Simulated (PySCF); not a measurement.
PySCF input file for Ga2(mu-F)2(F)4 (F₆Ga₂), SMILES [F][Ga]([F])[F].[F][Ga]([F])[F] (of the two monomers; the molecule is their bridged dimer), neutral, multiplicity 1, B3LYP-D3(BJ)/def2-SVP. Geometry: B3LYP-D3(BJ)/def2-SVP. The isomer is the one that the SMILES or the coordinates give; other isomers of the formula were not compared.

```python
import numpy as np
from pyscf import gto, scf, dft, df
from pyscf.hessian import thermo

mol = gto.M(
    atom='''
    Ga   -0.00000000    0.00000000    1.47404962
    Ga    0.00000000   -0.00000000   -1.47404962
    F    -1.22458042   -0.00000000   -0.00000000
    F     0.00000000   -1.54806324    2.24889084
    F    -0.00000000    1.54806323    2.24889085
    F     1.22458042    0.00000000    0.00000000
    F     0.00000000   -1.54806323   -2.24889085
    F    -0.00000000    1.54806324   -2.24889084
    ''',
    basis='def2-SVP',
    charge=0,
    spin=0,
    max_memory=1600,
    verbose=3,
)
mf = dft.RKS(mol, xc='b3lyp').density_fit(auxbasis='def2-universal-jkfit')
mf.disp = 'd3bj'
mf.grids.level = 3
mf.conv_tol = 1e-11
mf.max_cycle = 100
mf.kernel()

# [left out here: the lines that compute and print the analytic Hessian (its translational invariance restored by hand, since the grid's response is missing), thermochemistry and intensities]
```

Program output:

```
converged SCF energy = -4448.19964922998

WARN: DFTD3 does not support analytical Hessian, using finite difference


WARN: Mole.unit (angstrom) is changed to Bohr

Mode                                 0                   1                   2
Irrep
Freq [cm^-1]                       45.6738             79.1109            119.9696
Reduced mass [au]                  19.0431             18.9984             25.5495
Force const [Dyne/A]                0.0234              0.0701              0.2167
Char temp [K]                      65.7145            113.8230            172.6095
Normal mode                   x     y     z       x     y     z       x     y     z
       0  Ga                 0.00 -0.00  0.00   -0.00 -0.00 -0.00    0.00 -0.05  0.00
       1  Ga                 0.00 -0.00  0.00   -0.00  0.00 -0.00   -0.00  0.05  0.00
       2   F                -0.00 -0.07  0.00   -0.00  0.00 -0.00   -0.00 -0.00  0.00
       3   F                 0.00  0.04  0.09   -0.11 -0.00 -0.00   -0.00 -0.00  0.09
       4   F                -0.00  0.04 -0.09    0.11 -0.00  0.00    0.00 -0.00 -0.09
       5   F                 0.00 -0.07  0.00   -0.00 -0.00 -0.00    0.00  0.00  0.00
       6   F                 0.00  0.04 -0.09    0.11 -0.00  0.00   -0.00  0.00  0.09
       7   F                -0.00  0.04  0.09   -0.11 -0.00 -0.00    0.00  0.00 -0.09
Mode                                 3                   4                   5
Irrep
Freq [cm^-1]                      139.2156            165.6843            165.7804
Reduced mass [au]                  20.3736             18.9984             31.2128
Force const [Dyne/A]                0.2326              0.3073              0.5054
Char temp [K]                     200.3002            238.3829            238.5211
Normal mode                   x     y     z       x     y     z       x     y     z
       0  Ga                 0.00 -0.00  0.03    0.00 -0.00  0.00   -0.06 -0.00  0.00
       1  Ga                 0.00  0.00 -0.03   -0.00  0.00  0.00    0.06  0.00  0.00
       2   F                 0.02 -0.00  0.00   -0.00  0.14  0.00    0.00  0.00 -0.01
       3   F                -0.00  0.04  0.10    0.06 -0.00  0.00    0.08 -0.00 -0.00
       4   F                -0.00 -0.04  0.10   -0.06 -0.00 -0.00    0.08  0.00 -0.00
       5   F                -0.02 -0.00  0.00   -0.00 -0.14 -0.00    0.00 -0.00  0.01
       6   F                -0.00  0.04 -0.10    0.06 -0.00  0.00   -0.08  0.00 -0.00
       7   F                -0.00 -0.04 -0.10   -0.06 -0.00 -0.00   -0.08 -0.00 -0.00
Mode                                 6                   7                   8
Irrep
Freq [cm^-1]                      168.7386            171.8592            255.9341
Reduced mass [au]                  22.0510             22.0003             21.1142
Force const [Dyne/A]                0.3699              0.3828              0.8149
Char temp [K]                     242.7773            247.2671            368.2322
Normal mode                   x     y     z       x     y     z       x     y     z
       0  Ga                 0.04  0.00 -0.00    0.00  0.00  0.04    0.00  0.03 -0.00
       1  Ga                 0.04 -0.00 -0.00   -0.00 -0.00  0.04    0.00  0.03  0.00
       2   F                 0.06  0.00  0.00   -0.00  0.00  0.03   -0.00 -0.13  0.00
       3   F                -0.10  0.00  0.00   -0.00 -0.06 -0.08   -0.00  0.01 -0.05
       4   F                -0.10 -0.00  0.00   -0.00  0.06 -0.08    0.00  0.01  0.05
       5   F                 0.06 -0.00 -0.00    0.00  0.00  0.03    0.00 -0.13  0.00
       6   F                -0.10 -0.00  0.00   -0.00  0.06 -0.08   -0.00  0.01  0.05
       7   F                -0.10  0.00  0.00   -0.00 -0.06 -0.08    0.00  0.01 -0.05
Mode                                 9                  10                  11
Irrep
Freq [cm^-1]                      262.6115            403.5362            462.1385
Reduced mass [au]                  38.8252             19.7907             23.4197
Force const [Dyne/A]                1.5776              1.8988              2.9470
Char temp [K]                     377.8394            580.5987            664.9144
Normal mode                   x     y     z       x     y     z       x     y     z
       0  Ga                 0.00 -0.00 -0.07    0.02  0.00  0.00    0.04  0.00  0.00
       1  Ga                 0.00 -0.00  0.07   -0.02  0.00  0.00    0.04 -0.00 -0.00
       2   F                -0.05  0.00  0.00   -0.00 -0.00 -0.16   -0.14 -0.00 -0.00
       3   F                -0.00  0.05  0.02    0.02 -0.00 -0.00   -0.01 -0.00  0.00
       4   F                -0.00 -0.05  0.02    0.02  0.00 -0.00   -0.01  0.00  0.00
       5   F                 0.05  0.00  0.00    0.00  0.00  0.16   -0.14  0.00 -0.00
       6   F                -0.00  0.05 -0.02   -0.02  0.00  0.00   -0.01 -0.00 -0.00
       7   F                -0.00 -0.05 -0.02   -0.02 -0.00  0.00   -0.01  0.00 -0.00
Mode                                12                  13                  14
Irrep
Freq [cm^-1]                      499.1550            525.9979            694.4526
Reduced mass [au]                  21.6484             20.0589             20.3925
Force const [Dyne/A]                3.1779              3.2698              5.7944
Char temp [K]                     718.1729            756.7939            999.1627
Normal mode                   x     y     z       x     y     z       x     y     z
       0  Ga                 0.00 -0.00 -0.03    0.00 -0.00 -0.02   -0.00 -0.00  0.03
       1  Ga                -0.00  0.00 -0.03    0.00 -0.00  0.02    0.00  0.00  0.03
       2   F                 0.00  0.00  0.15    0.15  0.00 -0.00   -0.00  0.00  0.00
       3   F                 0.00  0.01 -0.01    0.00  0.02 -0.01    0.00  0.10 -0.05
       4   F                 0.00 -0.01 -0.01    0.00 -0.02 -0.01   -0.00 -0.10 -0.05
       5   F                -0.00  0.00  0.15   -0.15  0.00 -0.00    0.00  0.00  0.00
       6   F                -0.00 -0.01 -0.01    0.00  0.02  0.01   -0.00 -0.10 -0.05
       7   F                -0.00  0.01 -0.01    0.00 -0.02  0.01    0.00  0.10 -0.05
Mode                                15                  16                  17
Irrep
Freq [cm^-1]                      707.9300            782.1222            786.7741
Reduced mass [au]                  21.0271             24.2816             24.5036
Force const [Dyne/A]                6.2088              8.7514              8.9368
Char temp [K]                    1018.5536           1125.2997           1131.9928
Normal mode                   x     y     z       x     y     z       x     y     z
       0  Ga                 0.00  0.00 -0.03   -0.00  0.05  0.00    0.00  0.05  0.00
       1  Ga                 0.00  0.00  0.03   -0.00 -0.05  0.00    0.00  0.05 -0.00
       2   F                 0.01 -0.00  0.00   -0.00 -0.00  0.00   -0.00 -0.00 -0.00
       3   F                -0.00 -0.10  0.05    0.00 -0.09  0.04    0.00 -0.09  0.04
       4   F                -0.00  0.10  0.05   -0.00 -0.09 -0.04   -0.00 -0.09 -0.04
       5   F                -0.01 -0.00  0.00    0.00 -0.00  0.00    0.00 -0.00 -0.00
       6   F                -0.00 -0.10 -0.05    0.00  0.09  0.04    0.00 -0.09 -0.04
       7   F                -0.00  0.10 -0.05   -0.00  0.09 -0.04   -0.00 -0.09  0.04
temperature 298.1500 [K]
pressure 101325.00 [Pa]
Rotational constants [GHz] 2.11368 0.67899 0.58126
Symmetry number 4
Zero-point energy (ZPE) 0.01466 [Eh]   38499.923 [J/mol]
                           tot       elec      trans        rot        vib
Entropy [J/mol/K]       427.080      0.000    177.778    115.389    133.913
Cv [J/mol/K]            138.157      0.000     12.472     12.472    113.214
Cp [J/mol/K]            146.472      0.000     20.786     12.472    113.214
Internal energy [J/mol]                      3718.434   3718.434  58865.000
Internal energy [Eh]   -4448.17440  -4448.19965
Enthalpy [J/mol]                             6197.391   3718.434  58865.000
Enthalpy [Eh]          -4448.17345
Gibbs free energy [J/mol]                  -46807.130 -30684.932  18938.888
Gibbs free energy [Eh] -4448.22195
mode   freq/cm-1   IR/(km/mol)
   1       45.67         1.418
   2       79.11         0.000
   3      119.97         0.000
   4      139.22         0.000
   5      165.68         0.000
   6      165.78         0.000
   7      168.74        50.223
   8      171.86        79.726
   9      255.93        41.778
  10      262.61         0.000
  11      403.54         0.000
  12      462.14       107.686
  13      499.15       204.792
  14      526.00         0.000
  15      694.45        81.379
  16      707.93         0.000
  17      782.12         0.000
  18      786.77       144.264
max |gradient| / (hartree/bohr): 0.0002994876714326198
APT charges: [ 1.8923  1.8923 -0.7438 -0.5743 -0.5743 -0.7438 -0.5743 -0.5743]
```

The calculation finished and met its thresholds.
